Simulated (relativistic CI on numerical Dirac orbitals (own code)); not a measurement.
A reference radial Dirac CI calculation of Db III gave the lowest total energy -39591.21547 Ha in 13 SCF steps, from this input:

```
atom Db  Z=105  charge=2  electrons=103
nucleus A=268  rms_radius_fm=5.9599
hamiltonian dirac-coulomb  breit=on  qed=on  c_scale=1
orbitals kli  potential=per-configuration
slater_scale 1
correlation none
mixing on
grid step=0.0125 r_max=107.9
scf mixing=0.4 start=green max_iterations=150 tolerance=2e-08 node_fill=0.05
configurations
  [Rn] 5f14 6d2 7s
end
```

One setting was then changed, and the output read:

```
SCF 1: [Rn] 5f14 6d2 7s
 iter      energy (Ha)   residual   last orbital (Ha)
    1    -39631.908841   3.17e+00     -1.54263
    2    -39691.597708   1.30e+00     -0.99139
    3    -39696.344467   5.06e-01     -0.92018
    4    -39697.177132   2.21e-01     -0.92991
    5    -39697.288965   2.72e-02     -0.91995
    6    -39697.301398   4.33e-03     -0.92200
    7    -39697.302137   2.68e-03     -0.92278
    8    -39697.302998   9.44e-04     -0.92329
    9    -39697.302844   1.10e-04     -0.92321
   10    -39697.302822   6.00e-06     -0.92319
   11    -39697.302822   3.14e-07     -0.92320
   12    -39697.302822   3.27e-08     -0.92320
   13    -39697.302822   3.42e-09     -0.92320
orbital energies (Ha): 5f5/2 -1.7324  5f7/2 -1.6119  6s -3.8649  6p1/2 -2.8146  6p3/2 -1.9724  6d3/2 -0.8775  6d5/2 -0.8235  7s -0.9232
configuration averages (Ha): Dirac-Coulomb, Breit, QED
  6d2 7s                      -39697.302822   61.733896   44.443153
levels: no., configuration, term, J, E (cm-1), weight
   1 6d2 7s                 4F   3/2              0.0  0.96
   2 6d2 7s                 4F   5/2           2678.3  0.94
   3 6d2 7s                 4F   7/2           7038.2  0.98
   4 6d2 7s                 4F   9/2          11802.8  0.97
   5 6d2 7s                 4P   1/2          15023.3  0.97
   6 6d2 7s                 4P   5/2          17001.6  0.64
   7 6d2 7s                 4P   3/2          17108.1  0.96
   8 6d2 7s                 2F   5/2          23671.6  0.63
   9 6d2 7s                 2D   3/2          25005.6  0.86
  10 6d2 7s                 2G   7/2          28153.1  0.73
  11 6d2 7s                 2D   5/2          29767.5  0.56
  12 6d2 7s                 2G   9/2          30011.3  0.97
  13 6d2 7s                 2F   7/2          35031.2  0.72
  14 6d2 7s                 2P   1/2          37283.7  0.93
lowest total energy -39591.225568 Ha
end: converged
```

Q: Which setting was changed?
A. charge
B. Slater scale
C. start potential
D. QED terms

A: B. The Slater scale 1.2.
